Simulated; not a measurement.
Reactions of H4Se2Si, SMILES `[SeH][SiH2][SeH]`.

Calculated with an electronic-structure code (gas phase, PBE0-D4/def2-TZVP geometries, no zero-point term in ΔE). CBS: MP2 limit from def2 TZ/QZ plus the TZ coupled-cluster correction, frozen cores. This one scheme is used for every species. DFT in def2-TZVPP. For Se outer-core shells are correlated without core-valence functions, which leaves a few kJ/mol of doubt a bond. Scalar relativity is left out up to krypton. One conformer a species, not always the lowest. Close contacts that the SMILES don't draw, and that count in the energies: Al···S 2.63 Å in `C[SiH](S)[AlH][OH]`.

| reaction | HF/CBS(def2) (kcal/mol) | ωB97X-V (kcal/mol) | CCSD(T)/CBS(def2) (kcal/mol) |
| --- | --- | --- | --- |
| `[SeH][SiH2][SeH]` + `COCO` → `O[SiH2][SeH]` + `COC[SeH]` | -8.8 | -8.5 | -9.9 |
| `[SeH][SiH2][SeH]` + `C[SiH](S)[AlH][OH]` → `[OH][AlH][SiH2][SeH]` + `C[SiH](S)[SeH]` | -7.1 | -4.2 | -4.1 |
| `[SeH][SiH2][SeH]` + `FC1C[SiH2]1` → `FC1([SeH])C[SiH2]1` + `[SiH3][SeH]` | 25.2 | 22.8 | 23.2 |
| `[SeH][SiH2][SeH]` + `CCC=S` → `S=C[SiH2][SeH]` + `CC[SeH]` | 23.7 | 22.9 | 22.3 |
| `[SeH][SiH2][SeH]` + `[CH3][AlH][CH]=N` → `[CH3][AlH][C](=N)[SeH]` + `[SiH3][SeH]` | 19.7 | 16.8 | 16.8 |
| `[SeH][SiH2][SeH]` + `COCF` → `COC(F)[SeH]` + `[SiH3][SeH]` | 29.6 | 27.5 | 28.9 |
| `[SeH][SiH2][SeH]` + `C[SiH]1CO1` → `C[Si]1([SeH])CO1` + `[SiH3][SeH]` | -1.8 | -1.9 | -1.9 |
| `[SeH][SiH2][SeH]` + `NC[SiH3]` → `[SiH3]C[SeH]` + `N[SiH2][SeH]` | -9.2 | -8.1 | -9.0 |
| `[SeH][SiH2][SeH]` + `N=C(O)[SiH2][SiH3]` → `N=C(O)[SiH2][SeH]` + `[SiH3][SiH2][SeH]` | 3.8 | 4.4 | 4.3 |
| `[SeH][SiH2][SeH]` + PH₃ → `P[SiH2][SeH]` + H₂Se | 11.6 | 10.0 | 10.5 |

Largest T1 diagnostic: 0.015, for `N=C(O)[SiH2][SiH3]`.

Wall times of runs on species here (3 to 12 atoms): PBE0-D4/def2-TZVPP single point (28 runs), 0.56 to 16 s each; PBE0-D4/def2-TZVP vibrational analysis (18 runs), 4.5 s to 3.4 min each. They ran on 2 to 4 threads of various AMD EPYC, Arm Neoverse and Intel Xeon processors (where recorded). Some hosts were shared, and the program was a development build.
